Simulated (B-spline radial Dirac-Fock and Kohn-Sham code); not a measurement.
# Run log: Pu

ΔSCF core binding energies without Breit or QED terms, calculated with a radial atomic solver. Keys: rel is the Hamiltonian (dirac, or spin-free x2c and nr, where L3 and M5 stand for the whole 2p and 3d shells), method is hf or an exchange,correlation pair (spin-unpolarised, also for the hole states), nuc the nuclear model, radius_factor scales its radius, rmax is the box in bohr, h the logarithmic mesh step, order the B-spline order, points the quadrature points per cell, c_factor scales the speed of light, and damp, ndamp, maxit and tol steer the iteration. The run stops when the commutator error falls below 10·tol·max(1, Z/10), or the numerical noise floor, and the energy has settled to about 1e-8 Ha; the virial ratio is −V/T.

Input (task.json):

```json
{"items": [{"Z": 94, "q": 0, "cfg": [[1, 0, 2], [2, 0, 2], [2, 1, 6], [3, 0, 2], [3, 1, 6], [3, 2, 10], [4, 0, 2], [4, 1, 6], [4, 2, 10], [4, 3, 14], [5, 0, 2], [5, 1, 6], [5, 2, 10], [5, 3, 6], [6, 0, 2], [6, 1, 6], [7, 0, 2]], "A": 244, "rrms": 5.8948, "do": "settings", "holes": ["K", "L3", "M5"],
  "settings": [{"rel": "dirac", "method": "hf", "nuc": "fermi", "radius_factor": 1.0, "rmax": 45.0, "h": 0.3, "order": 8, "points": 10, "c_factor": 0.5801, "maxit": 79, "damp": 0.5, "ndamp": 3, "tol": 1e-08}]}]}
```

Command: `python xray2_run.py task.json out`

Ground-state iterations:

```
iter   energy (Ha)        error
   1   -38445.54826391  4.86e+01
   2   -38522.51613818  2.10e+00
   3   -38537.26281823  9.56e-01
   4   -38538.21968671  4.49e-01
   5   -38538.26190222  4.75e-02
   6   -38538.27082723  5.44e-02
   7   -38538.32931412  2.63e-02
   8   -38538.35105603  6.56e-03
   9   -38538.35266644  1.06e-03
  10   -38538.35277039  9.58e-04
  11   -38538.35279990  6.02e-05
  12   -38538.35280024  9.07e-06
  13   -38538.35280025  6.51e-06
  14   -38538.35280025  1.74e-07
```

The ground state converged in 14 iterations, with total energy -38538.35280 Ha, virial ratio 1.18663 and highest orbital energy -3.98 eV. ΔSCF binding energies: K (1s) 72422.4 eV, L3 (2p3/2) 18459.6 eV, M5 (3d5/2) 3536.6 eV.

**Question.** One setting is unsound. Which, and why?

**Answer.** c_factor makes c so small that Zα exceeds 1, so any numbers that come out have no meaning. With the default settings (Dirac Hartree-Fock): The ground state converged in 12 iterations, with total energy -29655.85860 Ha, virial ratio 1.80880 and highest orbital energy -5.14 eV. ΔSCF binding energies: K (1s) 122578.1 eV, L3 (2p3/2) 18121.4 eV, M5 (3d5/2) 3787.9 eV.
